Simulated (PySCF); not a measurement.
**Radial density of Rn (radon, neutral)**

BHandHLYP, [Xe] 4f14 5d10 6s2 6p5 7s1, high-spin 3P determinant (an excited configuration). All numbers are calculated (PySCF 2.14, the spin-free X2C one-electron Hamiltonian (Gaussian nucleus), in aug-cc-pVTZ-DK3).

```json
{"r (bohr)": "0.0135", "4πr²ρ (e/bohr)": "115.4", "4πr²(ρα − ρβ)": "0.0053"}
{"r (bohr)": "0.0227", "4πr²ρ (e/bohr)": "110.6", "4πr²(ρα − ρβ)": "0.0129"}
{"r (bohr)": "0.0382", "4πr²ρ (e/bohr)": "158.0", "4πr²(ρα − ρβ)": "0.0154"}
{"r (bohr)": "0.0642", "4πr²ρ (e/bohr)": "143.4", "4πr²(ρα − ρβ)": "-0.0029"}
{"r (bohr)": "0.108", "4πr²ρ (e/bohr)": "146.5", "4πr²(ρα − ρβ)": "0.0264"}
{"r (bohr)": "0.182", "4πr²ρ (e/bohr)": "115.3", "4πr²(ρα − ρβ)": "0.0000"}
{"r (bohr)": "0.306", "4πr²ρ (e/bohr)": "107.1", "4πr²(ρα − ρβ)": "0.0563"}
{"r (bohr)": "0.514", "4πr²ρ (e/bohr)": "52.03", "4πr²(ρα − ρβ)": "0.0473"}
{"r (bohr)": "0.865", "4πr²ρ (e/bohr)": "27.58", "4πr²(ρα − ρβ)": "0.0375"}
{"r (bohr)": "1.45", "4πr²ρ (e/bohr)": "8.946", "4πr²(ρα − ρβ)": "0.3574"}
{"r (bohr)": "2.45", "4πr²ρ (e/bohr)": "3.197", "4πr²(ρα − ρβ)": "0.4900"}
{"r (bohr)": "4.12", "4πr²ρ (e/bohr)": "0.6019", "4πr²(ρα − ρβ)": "0.3320"}
{"r (bohr)": "6.92", "4πr²ρ (e/bohr)": "0.09583", "4πr²(ρα − ρβ)": "0.0931"}
{"r (bohr)": "11.6", "4πr²ρ (e/bohr)": "5.425e-05", "4πr²(ρα − ρβ)": "0.0001"}
```

Densities and radii are taken from the X2C orbitals without a picture-change correction, which distorts them close to the nucleus.

Spin-orbit coupling, absent here, splits the open shell strongly. The outer electron is Rydberg-like, and this basis confines it to a smaller radius and binds it less than a complete one would.

Task: Where is the radial spin density 4πr²(ρα − ρβ) most negative, and why is it negative at all?

Result: Around r = 0.0642 bohr, down to -0.0029 e/bohr: exchange with the open shell polarises the paired shells in an unrestricted calculation.
